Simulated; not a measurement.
MnN hexadecafluorophthalocyanine (MnC32N9F16), relaxed as a singlet with RKS PBE-D4/def2-SVP, starting from the force-field geometry. Force threshold 0.03 eV/Å.

Single mean-field runs in def2-SVP are fitted with def2-universal-jkfit.

Start:

```xyz
58

F    -1.1565    2.6982   -7.3921
C    -0.6559    2.6060   -6.1708
C     0.3062    3.5089   -5.7069
F     0.7451    4.4881   -6.5401
C     0.8280    3.4165   -4.3964
F     1.7501    4.2992   -3.9766
C     0.3719    2.4051   -3.5351
C    -0.6078    1.4940   -3.9830
C    -1.1057    1.5878   -5.2988
F    -2.0528    0.7427   -5.7025
C    -0.8799    0.5956   -2.9358
N    -1.7955   -0.4632   -2.9588
C    -2.0840   -1.3419   -1.9210
N    -1.4558   -1.3326   -0.6493
C    -2.0164   -2.3721    0.1187
N    -1.6782   -2.7156    1.4394
C    -0.7504   -2.0365    2.2250
N     0.0267   -0.9170    1.8504
C     0.8327   -0.5763    2.9520
N     1.7269    0.5100    2.9968
C     2.0067    1.3948    1.9532
N     1.3951    1.3796    0.6671
C     1.9876    2.4473   -0.0800
N     1.6143    2.7465   -1.4165
C     0.6938    2.0947   -2.2260
N    -0.0541    0.9714   -1.8416
C     2.8823    3.0954    0.7266
C     3.7078    4.2061    0.4747
F     3.6809    4.8337   -0.7226
C     4.5525    4.6726    1.4856
F     5.3647    5.7350    1.2688
C     4.6011    4.0425    2.7325
F     5.4252    4.5001    3.7143
C     3.7832    2.9429    2.9848
F     3.8022    2.3052    4.1802
C     2.9052    2.4450    1.9872
C     0.5531   -1.4640    4.0260
C     1.0436   -1.5273    5.3081
F     1.9867   -0.6652    5.7494
C     0.5890   -2.5658    6.1737
F     1.0954   -2.6381    7.4245
C    -0.3821   -3.4641    5.7292
F    -0.8184   -4.4208    6.5654
C    -0.8735   -3.3632    4.4232
F    -1.8151   -4.2559    4.0161
C    -0.4345   -2.3609    3.5518
C    -2.9519   -3.0425   -0.6842
C    -3.7698   -4.1551   -0.4523
F    -3.7518   -4.7571    0.7402
C    -4.6242   -4.6399   -1.4508
F    -5.4308   -5.6793   -1.2347
C    -4.6597   -3.9798   -2.7086
F    -5.4873   -4.4482   -3.6858
C    -3.8322   -2.8692   -2.9360
F    -3.8476   -2.2604   -4.1450
C    -2.9715   -2.4134   -1.9457
Mn    0.2828   -0.2482   -0.1272
N     1.4023   -1.1913   -0.6406
```

Question: Estimate the energy that the relaxation releases and the steps that it takes.

Answer: 308.4 kJ/mol, in 5 steps; 63 s on 4 threads of AMD EPYC 7R13 on a shared host and a share (37 GiB) of an NVIDIA H100 80GB HBM3. No frequencies were taken in this run, so the end may be a saddle point.

Question: Does the start keep its bonding and symmetry?

Answer: By distances, no bond broke or formed. The bond that changes most is N26–Mn57, from 2.13 to 1.99 Å (atoms count from 1). Point group C4v at the start, C4v at the end, both within 0.05 Å.

Question: Predict the relaxed structure.

Answer: 
Cartesian coordinates in Å:
```
F -1.1864 2.7080 -7.2638
C -0.6957 2.5775 -6.0319
C 0.2811 3.4979 -5.5853
F 0.6783 4.4651 -6.4114
C 0.8313 3.4017 -4.2936
F 1.7449 4.2889 -3.9117
C 0.3858 2.3616 -3.4682
C -0.5929 1.4397 -3.9154
C -1.1472 1.5377 -5.1980
F -2.0687 0.6954 -5.6550
C -0.8150 0.5116 -2.8149
N -1.6843 -0.4825 -2.8889
C -1.9132 -1.2972 -1.8724
N -1.3132 -1.2918 -0.6280
C -1.8666 -2.3132 0.1198
N -1.5840 -2.6532 1.3664
C -0.6984 -1.9936 2.0945
N 0.0732 -0.9113 1.7179
C 0.8484 -0.5399 2.7994
N 1.7209 0.4515 2.8721
C 1.9464 1.2692 1.8572
N 1.3771 1.2377 0.5988
C 1.8984 2.2862 -0.1344
N 1.6184 2.6241 -1.3821
C 0.7304 1.9665 -2.1091
N -0.0092 0.8571 -1.7472
C 2.8430 3.0336 0.6849
C 3.6288 4.1647 0.4307
F 3.6277 4.7999 -0.7373
C 4.4561 4.6371 1.4665
F 5.2291 5.7048 1.2711
C 4.4865 3.9939 2.7259
F 5.2869 4.4771 3.6753
C 3.6903 2.8621 2.9814
F 3.7463 2.2886 4.1795
C 2.8734 2.3893 1.9466
C 0.5640 -1.4154 3.9284
C 1.0623 -1.4662 5.2363
F 1.9793 -0.6199 5.6953
C 0.5643 -2.4666 6.0916
F 1.0130 -2.5616 7.3427
C -0.4139 -3.3860 5.6458
F -0.8540 -4.3168 6.4916
C -0.9186 -3.3282 4.3335
F -1.8394 -4.2094 3.9548
C -0.4159 -2.3365 3.4818
C -2.8735 -3.0079 -0.6711
C -3.7171 -4.0902 -0.3907
F -3.7231 -4.7192 0.7807
C -4.5902 -4.5239 -1.4055
F -5.4065 -5.5550 -1.1905
C -4.6193 -3.8817 -2.6655
F -5.4621 -4.3289 -3.5957
C -3.7762 -2.7895 -2.9422
F -3.8367 -2.2119 -4.1382
C -2.9028 -2.3644 -1.9332
Mn 0.3294 -0.2779 -0.1497
N 1.4092 -1.1883 -0.6398
```
Bond lengths: 32 × C–C 1.40 to 1.46 Å; 16 × C–N 1.32 to 1.38 Å; 16 × C–F 1.33 Å; 5 × Mn–N 1.49 to 1.99 Å.
